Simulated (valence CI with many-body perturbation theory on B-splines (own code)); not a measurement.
## Forbidden lines of Ac LVI

Method: relativistic CI+MBPT: six valence electrons over a frozen Dirac-Fock core [Ar] 3d10, a basis of 9 s, 9 p, 8 d, 6 f, 3 g, 1 h functions for each j, with the one-electron correlation potential Σ1, the two-electron term Σ2, the three-electron term Σ3, Breit, model QED; selected CI, second order for the rest, scaled by the run's own slope (own B-spline code, finite nucleus).

No measured spectrum was set against this ion. As an estimate, large intervals hold to a few tenths of a per cent, small ones and those within an open d or f shell to about a per cent. Among the levels kept, up to 630 cm⁻¹ of a level comes from second order outside the variational space, and about a tenth of that is noise between levels of different J, which matters for small intervals.

Lines 1 to 30 of 30 in falling wavelength, among levels below 534.16 eV, chosen from the decays that carry over 1 % of a level's rate. Wavelengths and rates use the calculated energies. Electric multipoles are in the length gauge with retardation, E1 and E2 with the static RPA response of the core. M1 uses the relativistic operator with retardation. Weak lines are less certain than strong ones. Lines between different terms over intervals too small for the method are left out, as are lines whose strength nearly cancels. The highest levels of a list are the least certain.

Levels are named by their leading jj configuration (3d3/2^4 stands for four electrons in 3d with j = 3/2), which in mixed levels can hold well under half, so a name can repeat and another be missing. Letters in brackets count levels of one name in rising energy.

```
λ vac (Å)                               Upper                               Lower  Type   A (s⁻¹)  Branch %
     3162      (4s^2 4p1/2^2 4p3/2 4d3/2) J=0      (4s^2 4p1/2^2 4p3/2 4d3/2) J=2    E2  3.20e-02       1.4
     1066          (4s^2 4p1/2^2 4p3/2^2) J=0          (4s^2 4p1/2^2 4p3/2^2) J=2    E2  8.45e+00     100.0
    249.8      (4s^2 4p1/2^2 4p3/2 4d5/2) J=4      (4s^2 4p1/2^2 4p3/2 4d3/2) J=3    M1  7.43e+05      96.0
    234.9      (4s^2 4p1/2 4p3/2^2 4d5/2) J=5      (4s^2 4p1/2 4p3/2^2 4d3/2) J=4    M1  8.32e+05       2.2
    222.7  (4s^2 4p1/2 4p3/2^2 4d5/2) J=4 [b]  (4s^2 4p1/2 4p3/2^2 4d3/2) J=3 [a]    M1  5.17e+05       1.3
    58.43      (4s^2 4p1/2^2 4p3/2 4d3/2) J=0          (4s^2 4p1/2^2 4p3/2^2) J=2    M2  2.22e+00      98.6
    54.71  (4s^2 4p1/2 4p3/2^2 4d5/2) J=4 [a]      (4s^2 4p1/2^2 4p3/2 4d5/2) J=3    M1  4.06e+07      29.1
    52.95  (4s^2 4p1/2 4p3/2^2 4d5/2) J=4 [b]      (4s^2 4p1/2^2 4p3/2 4d5/2) J=3    M1  1.00e+07      24.6
    52.95  (4s^2 4p1/2 4p3/2^2 4d5/2) J=4 [b]      (4s^2 4p1/2^2 4p3/2 4d5/2) J=3    E2  6.72e+05       1.7
    52.49      (4s^2 4p1/2 4p3/2^2 4d5/2) J=5      (4s^2 4p1/2^2 4p3/2 4d5/2) J=3    E2  2.89e+06       7.6
    51.39            (4s^2 4p1/2 4p3/2^3) J=1          (4s^2 4p1/2^2 4p3/2^2) J=0    M1  4.44e+07      25.0
    50.57  (4s^2 4p1/2 4p3/2^2 4d5/2) J=4 [a]      (4s^2 4p1/2^2 4p3/2 4d5/2) J=4    M1  9.45e+07      67.7
    50.57  (4s^2 4p1/2 4p3/2^2 4d5/2) J=4 [a]      (4s^2 4p1/2^2 4p3/2 4d5/2) J=4    E2  2.16e+06       1.6
    50.22            (4s^2 4p1/2 4p3/2^3) J=2          (4s^2 4p1/2^2 4p3/2^2) J=0    E2  3.04e+06       3.1
    50.07  (4s^2 4p1/2 4p3/2^2 4d5/2) J=4 [b]      (4s^2 4p1/2^2 4p3/2 4d5/2) J=2    E2  4.88e+06      12.0
    49.28      (4s^2 4p1/2 4p3/2^2 4d3/2) J=4      (4s^2 4p1/2^2 4p3/2 4d3/2) J=3    M1  2.32e+07      65.6
    49.28      (4s^2 4p1/2 4p3/2^2 4d3/2) J=4      (4s^2 4p1/2^2 4p3/2 4d3/2) J=3    E2  8.11e+06      22.9
    49.06  (4s^2 4p1/2 4p3/2^2 4d5/2) J=4 [b]      (4s^2 4p1/2^2 4p3/2 4d5/2) J=4    M1  1.65e+07      40.7
    49.06  (4s^2 4p1/2 4p3/2^2 4d5/2) J=4 [b]      (4s^2 4p1/2^2 4p3/2 4d5/2) J=4    E2  5.16e+06      12.7
    49.02            (4s^2 4p1/2 4p3/2^3) J=1          (4s^2 4p1/2^2 4p3/2^2) J=2    M1  1.24e+08      69.5
    49.02            (4s^2 4p1/2 4p3/2^3) J=1          (4s^2 4p1/2^2 4p3/2^2) J=2    E2  8.67e+06       4.9
    48.67      (4s^2 4p1/2 4p3/2^2 4d5/2) J=5      (4s^2 4p1/2^2 4p3/2 4d5/2) J=4    M1  2.42e+07      63.6
    48.67      (4s^2 4p1/2 4p3/2^2 4d5/2) J=5      (4s^2 4p1/2^2 4p3/2 4d5/2) J=4    E2  7.68e+06      20.2
    48.25      (4s^2 4p1/2 4p3/2^2 4d3/2) J=4      (4s^2 4p1/2^2 4p3/2 4d3/2) J=2    E2  3.68e+06      10.4
    48.16                  (4s^2 4p3/2^4) J=0            (4s^2 4p1/2 4p3/2^3) J=2    E2  3.82e+07       5.6
    47.96            (4s^2 4p1/2 4p3/2^3) J=2          (4s^2 4p1/2^2 4p3/2^2) J=2    M1  7.56e+07      77.1
    47.96            (4s^2 4p1/2 4p3/2^3) J=2          (4s^2 4p1/2^2 4p3/2^2) J=2    E2  1.29e+07      13.2
    47.13                  (4s^2 4p3/2^4) J=0            (4s^2 4p1/2 4p3/2^3) J=1    M1  3.16e+08      46.5
    47.10      (4s^2 4p1/2^2 4p3/2 4d5/2) J=4          (4s^2 4p1/2^2 4p3/2^2) J=2    M2  3.02e+04       3.9
    46.03  (4s^2 4p1/2 4p3/2^2 4d5/2) J=3 [b]      (4s^2 4p1/2^2 4p3/2 4d5/2) J=4    M1  6.70e+07       5.5
```

The calculation behind this took 15 min of wall time on one thread of Intel Xeon at 2.3 GHz. The host was shared with other jobs, which can slow a run.
